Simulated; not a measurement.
Reactions of C$_{6}$H$_{16}$O$_{4}$Zr, SMILES `CC[O][Zr]([OH])([O]CC)[O]CC`.

Isolated molecules relaxed with PBE0-D4/def2-TZVP; ΔE leaves out vibrations. CBS: MP2 limit from def2 TZ/QZ plus the TZ coupled-cluster correction, frozen cores. This one scheme is used for every species. Functionals use def2-TZVPP. Elements past krypton have def2 core potentials. For Ga, Ge, Zr outer-core shells are correlated without core-valence functions, which leaves a few kJ/mol of doubt a bond. Scalar relativity is left out up to krypton. Each species was taken in one conformer, which may not be the lowest.

| reaction | PBE-D4 (eV) | CCSD(T)/CBS(def2) (eV) |
| --- | --- | --- |
| `CC[O][Zr]([OH])([O]CC)[O]CC` → `CC(C)[O][Zr]([OH])([OH])[O]C(C)C` | -0.60 | -0.72 |
| `CC[O][Zr]([OH])([O]CC)[O]CC` + `[OH][Ga]([F])[Cl]` → `CC[O][Ga]([F])[Cl]` + `CC[O][Zr]([OH])([OH])[O]CC` | 0.14 | 0.12 |
| `CC[O][Zr]([OH])([O]CC)[O]CC` + H–F → `CC[O][Zr]([F])([O]CC)[O]CC` + H₂O | -0.67 | -0.58 |
| `CC[O][Zr]([OH])([O]CC)[O]CC` + `FC(Cl)Cl` → `CC[O][Zr]([Cl])([O]CC)[O]CC` + `OC(F)Cl` | -0.92 | -0.89 |
| `CC[O][Zr]([OH])([O]CC)[O]CC` + `[NH2][GeH3]` → `CC[NH][GeH3]` + `CC[O][Zr]([OH])([OH])[O]CC` | 0.02 | -0.02 |
| `CC[O][Zr]([OH])([O]CC)[O]CC` + H₂O → `CC[O][Zr]([OH])([OH])[O]CC` + `CCO` | 0.14 | 0.16 |
| `CC[O][Zr]([OH])([O]CC)[O]CC` + `C=CCCCC` → `C=CCCCCCC` + `CC[O][Zr]([OH])([OH])[O]CC` | -0.24 | -0.33 |
| `CC[O][Zr]([OH])([O]CC)[O]CC` + `C[NH][GaH][CH3]` → `CC[N](C)[GaH][CH3]` + `CC[O][Zr]([OH])([OH])[O]CC` | -0.10 | -0.14 |
| `CC[O][Zr]([OH])([O]CC)[O]CC` + HCl → `CC[O][Zr]([Cl])([O]CC)[O]CC` + H₂O | -0.58 | -0.58 |
| `CC[O][Zr]([OH])([O]CC)[O]CC` → `CC[O][Zr]([OH])([OH])[O]CC` + `C=C` | 0.90 | 0.76 |

Largest T1 diagnostic: 0.015, for `CC[O][Zr]([OH])([OH])[O]CC`.

Wall-clock times of runs on species here (2 to 27 atoms): PBE0-D4/def2-TZVPP single point (20 runs), 0.15 to 14 s each on 2 to 11 threads, plus one NVIDIA H100 GPU for 9 of the runs; PBE0-D4/def2-TZVP vibrational analysis (12 runs), 0.8 s to 2.4 min each on 2 to 4 threads, plus one NVIDIA H100 GPU for 2 of the runs. They ran on various AMD EPYC and Arm Neoverse processors (where recorded). Some hosts and some GPUs were shared with other jobs. The program was a development build.
